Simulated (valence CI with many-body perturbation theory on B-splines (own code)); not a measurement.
## Sensitivity of CI+MBPT for Yb⁵⁶⁺

Calculated by relativistic CI+MBPT: four valence electrons over a frozen Dirac-Fock core [Ne], a basis of 6 s, 6 p, 5 d, 3 f, 1 g functions for each j, with the one-electron correlation potential Σ1 (screened to all orders), the two-electron term Σ2, the three-electron term Σ3, Breit, model QED; selected single and double excitations, second order for the rest, scaled by the run's own slope (own B-spline code, finite nucleus).

The last digits are not significant, and no measured levels were compared; by estimate large intervals hold to a few tenths of a per cent, small ones and those within an open d or f shell to about a per cent.

The reference run has the lowest level (3s^2 3p1/2^2) J=0 and an ionisation energy of 5732.21 eV. Its largest variational space holds 10000 state functions.

Levels are named by their leading jj configuration (3d3/2^4 stands for four electrons in 3d with j = 3/2), which in mixed levels can hold well under half, so a name can repeat and another be missing.

Changed runs:
A. correlating orbitals by l 3 3 3 2 1 → 4 4 3 0 0; highest l in the core sums 6 → 4
B. box radius (bohr) 1.4787 → 1.38
C. size limit of the variational space 10000 → 1500; second order for the rest on → off
D. cutoff of virtual states (hartree) 9800 → 200 (bad on purpose)

Excitation energies of the reference run in cm⁻¹, and shifts in cm⁻¹:

```tsv
Level	Reference	A	B	C	D
(3s^2 3p1/2 3p3/2) J=1	2137360	-552	+0.1	+558	-663
(3s^2 3p1/2 3p3/2) J=2	2208290	+147	+0.1	+1241	-647
(3s 3p1/2^2 3p3/2) J=2	3379930	-488	+0.1	+1433	+719
(3s 3p1/2^2 3p3/2) J=1	3592320	+285	+0.1	+1012	+609
(3s^2 3p1/2 3d3/2) J=2	3793190	+1181	+0.3	+1576	-1031
(3s^2 3p1/2 3d3/2) J=1	4115620	+2762	+0.2	+1139	-541
(3s^2 3p3/2^2) J=2	4398530	-261	+0.3	+897	-1274
(3s^2 3p1/2 3d5/2) J=2	4440850	+1424	+0.3	+1917	-1318
(3s^2 3p1/2 3d5/2) J=3	4448220	+2058	+0.3	+1147	-1350
(3s^2 3p3/2^2) J=0	4552460	+399	+0.3	+34	-1229
(3s 3p1/2^2 3d3/2) J=1	5066110	+1168	+0.2	+582	+366
(3s 3p1/2^2 3d3/2) J=2	5120240	+1585	+0.2	+1493	+380
Ionisation energy (eV)	5732.21	-0.17	+5e-05	-0.00082	-0.56
```

Run times: 5 timed runs behind this needed 7.6 to 12 s of wall time each (median 9.4 s), on one thread of Arm Neoverse V1. The hosts were shared, so the times are rough.
